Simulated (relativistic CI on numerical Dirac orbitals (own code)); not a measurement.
Level scheme of Hs LXXXIX

Computed by Dirac-Coulomb-Breit CI, orbitals from a KLI potential per configuration, model QED (radiative potential, 1s self-energy scaled to tabulated hydrogen-like ionisation energies), unscaled Slater integrals (own radial code, finite nucleus).

CI space (outside the closed core [Ne]): 3s²3p⁶3d², 3s²3p⁵3d³, 3s3p⁶3d³, 3s²3p⁶3d4s, 3s²3p⁶3d4p, 3s²3p⁶3d4d, 3s²3p⁵3d²4s, 3s²3p⁶3d4f, 3s²3p⁶4s², 3s²3p⁵3d²4p, 3s²3p⁶4s4p, 3p⁶3d⁴, 3p⁵3d⁵, 3p⁵3d⁴4s. Double excitations out of closed p, d and f shells are left out; levels of such configurations are missing from the list, as are those of other unlisted configurations, and high levels can miss mixing partners. These lack a partner that the ground configuration has and come out too high: 3s²3p⁵3d²4p.

The lowest level is 3s²3p⁶3d² ³F2, with 69 % of that term; Hund's rules for 3s²3p⁶3d² give ³F with J = 2, in agreement.

| No. | Configuration | Term | J | E (10³ cm⁻¹) | % | Lifetime (s) | jj configuration (%) |
| --- | --- | --- | --- | --- | --- | --- | --- |
| 1 | 3s²3p⁶3d² | ³F | 2 | 0.0 | 69 |  | 3d3/2^2 (100) |
| 2 | 3s²3p⁶3d² | ³P | 0 | 342.1 | 63 | 1.69e-02 | 3d3/2^2 (100) |
| 3 | 3s²3p⁶3d² | ³F | 3 | 3482.2 | 100 | 1.38e-09 | 3d3/2 3d5/2 (100) |
| 4 | 3s²3p⁶3d² | ³P | 2 | 3620.1 | 50 | 3.05e-09 | 3d3/2 3d5/2 (100) |
| 5 | 3s²3p⁶3d² | ¹G | 4 | 3656.6 | 78 | 2.62e-06 | 3d3/2 3d5/2 (100) |
| 6 | 3s²3p⁵3d³ | ³D° | 2 | 3684.6 | 28 | 2.84e-11 | 3p3/2^3 3d3/2^3 (100) |
| 7 | 3s²3p⁶3d² | ³P | 1 | 3704.2 | 100 | 2.15e-09 | 3d3/2 3d5/2 (100) |
| 8 | 3s²3p⁵3d³ | ³P° | 1 | 3788.7 | 25 | 1.53e-11 | 3p3/2^3 3d3/2^3 (99) |
| 9 | 3s²3p⁵3d³ | ³F° | 3 | 3806.5 | 26 | 5.77e-11 | 3p3/2^3 3d3/2^3 (100) |
| 10 | 3s²3p⁵3d³ | ³P° | 0 | 3816.5 | 53 | 1.58e-04 | 3p3/2^3 3d3/2^3 (100) |
| 11 | 3s²3p⁵3d³ | ⁵F° | 3 | 7031.9 | 37 | 3.36e-11 | 3p3/2^3 3d3/2^2 3d5/2 (100) |
| 12 | 3s²3p⁶3d² | ³F | 4 | 7065.7 | 78 | 1.08e-09 | 3d5/2^2 (100) |
| 13 | 3s²3p⁵3d³ | ⁵G° | 4 | 7098.6 | 33 | 7.42e-11 | 3p3/2^3 3d3/2^2 3d5/2 (100) |
| 14 | 3s²3p⁵3d³ | ³P° | 2 | 7128.7 | 22 | 4.55e-11 | 3p3/2^3 3d3/2^2 3d5/2 (100) |
| 15 | 3s²3p⁵3d³ | ³H° | 6 | 7165.9 | 41 | 2.91e-02 | 3p3/2^3 3d3/2^2 3d5/2 (100) |
| 16 | 3s²3p⁵3d³ | ³G° | 5 | 7187.7 | 35 | 3.47e-11 | 3p3/2^3 3d3/2^2 3d5/2 (100) |
| 17 | 3s²3p⁵3d³ | ⁵D° | 2 | 7188.2 | 38 | 1.11e-11 | 3p3/2^3 3d3/2^2 3d5/2 (99) |
| 18 | 3s²3p⁶3d² | ¹D | 2 | 7196.1 | 48 | 1.06e-09 | 3d5/2^2 (100) |
| 19 | 3s²3p⁵3d³ | ⁵D° | 1 | 7196.9 | 39 | 1.36e-11 | 3p3/2^3 3d3/2^2 3d5/2 (100) |
| 20 | 3s²3p⁵3d³ | ³H° | 4 | 7219.2 | 26 | 3.18e-11 | 3p3/2^3 3d3/2^2 3d5/2 (100) |
| 21 | 3s²3p⁵3d³ | ³G° | 3 | 7219.4 | 42 | 3.46e-11 | 3p3/2^3 3d3/2^2 3d5/2 (100) |
| 22 | 3s²3p⁵3d³ | ⁵D° | 0 | 7227.6 | 42 | 3.06e-11 | 3p3/2^3 3d3/2^2 3d5/2 (99) |
| 23 | 3s²3p⁵3d³ | ³G° | 4 | 7298.9 | 37 | 8.91e-11 | 3p3/2^3 3d3/2^2 3d5/2 (100) |
| 24 | 3s²3p⁵3d³ | ³D° | 2 | 7336.9 | 34 | 2.68e-11 | 3p3/2^3 3d3/2^2 3d5/2 (100) |
| 25 | 3s²3p⁵3d³ | ³S° | 1 | 7355.2 | 31 | 9.46e-12 | 3p3/2^3 3d3/2^2 3d5/2 (100) |
| 26 | 3s²3p⁵3d³ | ³G° | 3 | 7364.8 | 27 | 1.72e-11 | 3p3/2^3 3d3/2^2 3d5/2 (99) |
| 27 | 3s²3p⁵3d³ | ¹H° | 5 | 7390.2 | 33 | 7.78e-11 | 3p3/2^3 3d3/2^2 3d5/2 (100) |
| 28 | 3s²3p⁶3d² | ¹S | 0 | 7520.1 | 63 | 9.30e-10 | 3d5/2^2 (100) |
| 29 | 3s²3p⁵3d³ | ³F° | 4 | 7596.3 | 49 | 6.89e-11 | 3p3/2^3 3d3/2^2 3d5/2 (100) |
| 30 | 3s²3p⁵3d³ | ³P° | 2 | 7655.2 | 26 | 8.45e-13 | 3p3/2^3 3d3/2^2 3d5/2 (100) |
| 31 | 3s²3p⁵3d³ | ³G° | 3 | 7744.8 | 51 | 1.38e-13 | 3p3/2^3 3d3/2^2 3d5/2 (99) |
| 32 | 3s²3p⁵3d³ | ³D° | 1 | 7751.0 | 47 | 1.32e-13 | 3p3/2^3 3d3/2^2 3d5/2 (99) |
| 33 | 3s²3p⁵3d³ | ³F° | 2 | 7779.5 | 46 | 1.46e-13 | 3p3/2^3 3d3/2^2 3d5/2 (100) |
| 34 | 3s²3p⁵3d³ | ³D° | 3 | 7804.9 | 43 | 1.18e-12 | 3p3/2^3 3d3/2^2 3d5/2 (100) |
| 35 | 3s²3p⁵3d³ | ³D° | 1 | 8130.8 | 33 | 1.18e-13 | 3p3/2^3 3d3/2^2 3d5/2 (99) |
| 36 | 3s²3p⁵3d³ | ⁵F° | 4 | 10526.2 | 35 | 8.34e-11 | 3p3/2^3 3d3/2 3d5/2^2 (100) |
| 37 | 3s²3p⁵3d³ | ⁵G° | 5 | 10573.0 | 51 | 1.97e-11 | 3p3/2^3 3d3/2 3d5/2^2 (100) |
| 38 | 3s²3p⁵3d³ | ⁵G° | 6 | 10609.9 | 46 | 1.36e-09 | 3p3/2^3 3d3/2 3d5/2^2 (100) |
| 39 | 3s²3p⁵3d³ | ³D° | 2 | 10629.8 | 31 | 3.56e-11 | 3p3/2^3 3d3/2 3d5/2^2 (100) |
| 40 | 3s²3p⁵3d³ | ³I° | 7 | 10679.9 | 100 | 3.80e-09 | 3p3/2^3 3d3/2 3d5/2^2 (100) |
| 41 | 3s²3p⁵3d³ | ³G° | 5 | 10723.7 | 37 | 3.34e-11 | 3p3/2^3 3d3/2 3d5/2^2 (100) |
| 42 | 3s²3p⁵3d³ | ³G° | 3 | 10736.7 | 24 | 2.61e-12 | 3p3/2^3 3d3/2 3d5/2^2 (100) |
| 43 | 3s²3p⁵3d³ | ³F° | 4 | 10737.9 | 29 | 7.75e-12 | 3p3/2^3 3d3/2 3d5/2^2 (100) |
| 44 | 3s²3p⁵3d³ | ³P° | 1 | 10753.2 | 60 | 1.59e-11 | 3p3/2^3 3d3/2 3d5/2^2 (100) |
| 45 | 3s²3p⁵3d³ | ³D° | 2 | 10761.3 | 32 | 1.92e-12 | 3p3/2^3 3d3/2 3d5/2^2 (100) |

Energies count from the lowest computed level; ° marks odd parity; lifetimes are radiative, by E1, M1, E2, M2, E3 decay to levels of this space only. Filled j subshells are mostly left out of the jj labels.

The mean weight of the leading LS term, summed over parents, in these 45 levels is 45 %, and that of the leading jj configuration (from the same eigenvectors) 100 %, so jj coupling describes them better and the LS labels are nominal.

At this charge energies of transitions that change n are usually good to better than 1 %, and those within a shell (Δn = 0) to a few per cent.

LS names give the leading component of a level, which can be under half, so a name can repeat, a term be missing and a line seem to break the LS rules.

Cost: the calculation behind this needed 1.4 s (wall time) on one thread of Arm Neoverse N1. The host was shared with other jobs.
